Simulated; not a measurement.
Results of a calculation; reference values are marked as such.
Am39+, 56 electrons, occupied as [Kr] 4d10 4f10. Code: a radial shooting solver on a logarithmic mesh with Libxc functionals. Model: scalar-relativistic Kohn-Sham, exchange-only LDA, spin-polarised, spherical densities, point nucleus; open shells are filled with parallel spins first (spin-orbit coupling, left out, can overturn this in heavy ions).

Normalised radial functions P(r) = r R(r), r in bohr:

r	4p down	4d down	5s up
0.0005297	0.0047	0.0000	0.1346
0.0006843	0.0071	0.0000	0.1589
0.0008839	0.0107	0.0001	0.1864
0.001142	0.0160	0.0001	0.2171
0.001475	0.0240	0.0002	0.2503
0.001905	0.0359	0.0004	0.2847
0.002461	0.0536	0.0008	0.3182
0.003179	0.0796	0.0015	0.3469
0.004107	0.1174	0.0030	0.3652
0.005305	0.1714	0.0058	0.3653
0.006853	0.2467	0.0112	0.3371
0.008852	0.3479	0.0216	0.2694
0.01143	0.4765	0.0409	0.1529
0.01477	0.6266	0.0760	-0.0146
0.01908	0.7775	0.1378	-0.2187
0.02465	0.8852	0.2409	-0.4182
0.03184	0.8787	0.4018	-0.5400
0.04113	0.6723	0.6288	-0.4918
0.05312	0.2102	0.9033	-0.2100
0.06862	-0.4531	1.1514	0.2577
0.08864	-1.0740	1.2266	0.6825
0.1145	-1.2483	0.9436	0.7120
0.1479	-0.6539	0.2022	0.1457
0.1911	0.5747	-0.8405	-0.7091
0.2468	1.7375	-1.7297	-1.0587
0.3188	2.0819	-1.9874	-0.3431
0.4118	1.5350	-1.5414	0.9666
0.532	0.7168	-0.8060	1.6904
0.6872	0.1988	-0.2651	1.3123
0.8877	0.0290	-0.0488	0.5371
1.147	0.0019	-0.0043	0.1093
1.481	0.0000	-0.0001	0.0096

4p down: eigenvalue -2498.5 eV, 2 radial nodes at r = 0.0579, 0.171 bohr, <r> = 0.318 bohr, 90 % of the charge inside 0.457 bohr. 4d down: eigenvalue -2126.7 eV, 1 radial node at r = 0.156 bohr, <r> = 0.324 bohr, 90 % of the charge inside 0.475 bohr. 5s up (empty): eigenvalue -1496.3 eV, 4 radial nodes at r = 0.0145, 0.0600, 0.155, 0.342 bohr, <r> = 0.546 bohr, 90 % of the charge inside 0.759 bohr.

Cost: the calculation behind this took 0.24 s on one thread (processor not recorded).
